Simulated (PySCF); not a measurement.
NMR parameters from quadrupole coupling constants

Species: C4H9ClO2Si2.
Structure used (GFN2-xTB), in Å, numbered top down from 1:
```
atom  x, y, z in Å
Si1   -2.470    0.840   -0.412
O2    -1.356    1.261    0.709
C3    -0.926    0.513    1.772
O4    -0.745   -0.846    1.456
C5     0.263   -1.081    0.623
C6     1.278   -0.667   -0.093
Si7    2.356    0.692   -0.726
Cl8    4.003    0.817    0.446
C9     0.953   -2.166   -0.103
H10   -3.742    0.501    0.230
H11   -2.023   -0.303   -1.210
H12   -2.483    2.093   -1.146
H13    0.021    0.947    2.128
H14   -1.670    0.519    2.581
H15    1.656    1.970   -0.635
H16    2.798    0.378   -2.082
H17    1.588   -2.856    0.442
H18    0.488   -2.607   -0.979
```

Computed at PBE0/pcSseg-1 (PySCF, non-relativistic):

| atom | environment | nucleus | spin I | Q (b) | CQ = χzz (MHz) | η |
| --- | --- | --- | --- | --- | --- | --- |
| O2 | silyl ether oxygen | 17O | 5/2 | -0.0256 | -10.078 | 0.403 |
| O4 | ether oxygen | 17O | 5/2 | -0.0256 | -10.561 | 0.554 |
| Cl8 | silicon-bound chlorine | 35Cl | 3/2 | -0.0817 | -40.606 | 0.024 |

Problem. Give the quadrupolar product PQ = |CQ|√(1 + η²/3), the quadrupolar frequency νQ = 3|CQ|/[2I(2I − 1)] and the Larmor frequency ν0 = |g| × 7.62259 MHz/T × B at 18.8 T, with g(17O) = −0.75752, g(35Cl) = 0.54792.

Solution. 
```json
{"atom": "O2", "PQ (MHz)": "10.35", "νQ (MHz)": "1.512", "ν0 (MHz)": "108.56", "νQ/ν0": "0.014"}
{"atom": "O4", "PQ (MHz)": "11.09", "νQ (MHz)": "1.584", "ν0 (MHz)": "108.56", "νQ/ν0": "0.015"}
{"atom": "Cl8", "PQ (MHz)": "40.61", "νQ (MHz)": "20.30", "ν0 (MHz)": "78.52", "νQ/ν0": "0.259"}
```

For O2: PQ = 10.08 × 1.0267, νQ = 10.08 × 0.1500, ν0 = 5.7742 MHz/T × 18.8 T.

Problem. Second-order quadrupolar shift of the central transition's centre of gravity (half-integer spins, νQ < ν0/10) at 18.8 and 23.5 T.

Solution. From −(3/40)(PQ/ν0)²[I(I + 1) − 3/4]/[I(2I − 1)]², which goes as 1/B² (ppm):

```
     site  18.8 T  23.5 T
17O at O2   -54.5   -34.9
17O at O4   -62.6   -40.1
```

Problem. In the extreme-narrowing limit, with isotropic tumbling and one correlation time, the quadrupolar linewidth goes as PQ². What relative widths follow for the 17O sites?

Solution. O4 1, O2 0.87, with O4 as 1.

The couplings are those of the rigid, isolated species; surroundings and motion change them. GFN2-xTB bond lengths can be off by several hundredths of an ångström, more for odd bonds, and the gradients follow them. The basis is small and wasn't made for field gradients, so the couplings can be 20 % off.

The run behind these numbers computed NMR shieldings as well. Time: 53 s wall; peak memory 0.99 GiB. Hardware: one thread of an Arm Neoverse V1 (shared host).

One conformer stands for the species.
